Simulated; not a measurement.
Reactions of `[F][Ga]([F])[NH][GaH2]`.

Program: an electronic-structure code. Geometries: PBE0-D4/def2-TZVP. ΔE: electronic, gas phase. CBS: MP2 limit from def2 TZ/QZ plus the TZ coupled-cluster correction, frozen cores. This one scheme is used for every species, atoms too. For atomizations the MP2-based limit and the directly extrapolated one differ by several kJ/mol either way, and by 10 to 25 for some Ge, Se and Sn compounds, so smaller differences from it don't rank the levels. DFT in def2-TZVPP. No spin–orbit coupling; open shells (•) take unrestricted orbitals. Spin–orbit coupling would lower the free atoms: a little for F; clearly for Ga. Bonds to Br, Ga, Se are less sure, by a few kJ/mol each and by 10 to 20 or more in all where they break to atoms, as the def2 sets lack core-valence functions. Scalar relativity is left out up to krypton. One conformer a species, not always the lowest.

```json
{"reaction": "`[F][Ga]([F])[NH][GaH2]` + HCl → `[F][Ga]([F])[Cl]` + `[NH2][GaH2]`", "PBE-D4 (kJ/mol)": "-55", "B2PLYP (kJ/mol)": "-54", "r2SCAN-D4 (kJ/mol)": "-58"}
{"reaction": "`[F][Ga]([F])[NH][GaH2]` + H₂Se → `[F][Ga]([F])[SeH]` + `[NH2][GaH2]`", "PBE-D4 (kJ/mol)": "-61", "B2PLYP (kJ/mol)": "-53", "r2SCAN-D4 (kJ/mol)": "-59"}
{"reaction": "`[F][Ga]([F])[NH][GaH2]` + `C1=NC1` → `[GaH2][C]1=NC1` + `[NH2][Ga]([F])[F]`", "PBE-D4 (kJ/mol)": "40", "B2PLYP (kJ/mol)": "46", "r2SCAN-D4 (kJ/mol)": "43"}
{"reaction": "`[F][Ga]([F])[NH][GaH2]` + HBr → `[GaH2][Br]` + `[NH2][Ga]([F])[F]`", "PBE-D4 (kJ/mol)": "-77", "B2PLYP (kJ/mol)": "-78", "r2SCAN-D4 (kJ/mol)": "-80"}
{"reaction": "`[F][Ga]([F])[NH][GaH2]` + `N=CC[SiH3]` → `N=[CH][Ga]([F])[F]` + `[SiH3]C[NH][GaH2]`", "PBE-D4 (kJ/mol)": "112", "B2PLYP (kJ/mol)": "130", "r2SCAN-D4 (kJ/mol)": "128"}
{"reaction": "`[F][Ga]([F])[NH][GaH2]` + `OC#CO` → `OC#C[O][GaH2]` + `[NH2][Ga]([F])[F]`", "PBE-D4 (kJ/mol)": "-22", "B2PLYP (kJ/mol)": "-25", "r2SCAN-D4 (kJ/mol)": "-25"}
{"reaction": "`[F][Ga]([F])[NH][GaH2]` → 2 F• + 2 Ga• + 3 H• + N•", "PBE-D4 (kJ/mol)": "2490", "B2PLYP (kJ/mol)": "2435", "r2SCAN-D4 (kJ/mol)": "2468"}
{"reaction": "`[F][Ga]([F])[NH][GaH2]` + `C#N` → `N#[C][Ga]([F])[F]` + `[NH2][GaH2]`", "PBE-D4 (kJ/mol)": "22", "B2PLYP (kJ/mol)": "24", "r2SCAN-D4 (kJ/mol)": "23"}
{"reaction": "`[F][Ga]([F])[NH][GaH2]` + H–F → `[F][Ga]([F])[F]` + `[NH2][GaH2]`", "PBE-D4 (kJ/mol)": "-16", "B2PLYP (kJ/mol)": "-20", "r2SCAN-D4 (kJ/mol)": "-21"}
{"reaction": "`[F][Ga]([F])[NH][GaH2]` + `CN[SiH3]` → `C[N]([SiH3])[GaH2]` + `[NH2][Ga]([F])[F]`", "PBE-D4 (kJ/mol)": "0", "B2PLYP (kJ/mol)": "4", "r2SCAN-D4 (kJ/mol)": "1"}
```

Question: Give the CCSD(T)/CBS values in the same order. (Best estimate.)

Answer: Computed: -47, -50, 47, -73, 135, -17, 2488, 30, -4, 0 kJ/mol.

Largest T1 diagnostic: 0.015, for `OC#C[O][GaH2]`.

Wall times of runs on species here (2 to 12 atoms): PBE-D4/def2-TZVPP single point (22 runs), 0.2 to 4.6 s each on 2 to 4 threads; PBE0-D4/def2-TZVPP single point (22 runs), 0.15 to 5.5 s each on 2 to 4 threads; r2SCAN-D4/def2-TZVPP single point (22 runs), 0.5 to 7.5 s each on 2 to 4 threads; CCSD(T)/def2-TZVPP single point (22 runs), 0.25 s to 5.6 min each on 2 to 4 threads, plus one NVIDIA H100 GPU for 3 of the runs; PBE0-D4/def2-TZVP relaxation (22 runs), 0.65 to 91 s each on 2 to 4 threads, plus one NVIDIA H100 GPU for one of the runs; PBE0-D4/def2-TZVP vibrational analysis (22 runs), 1.2 s to 2.8 min each on 2 to 4 threads, plus one NVIDIA H100 GPU for one of the runs. They ran on various AMD EPYC, Arm Neoverse and Intel Xeon processors (where recorded). Some hosts and some GPUs were shared with other jobs. The program was a development build.
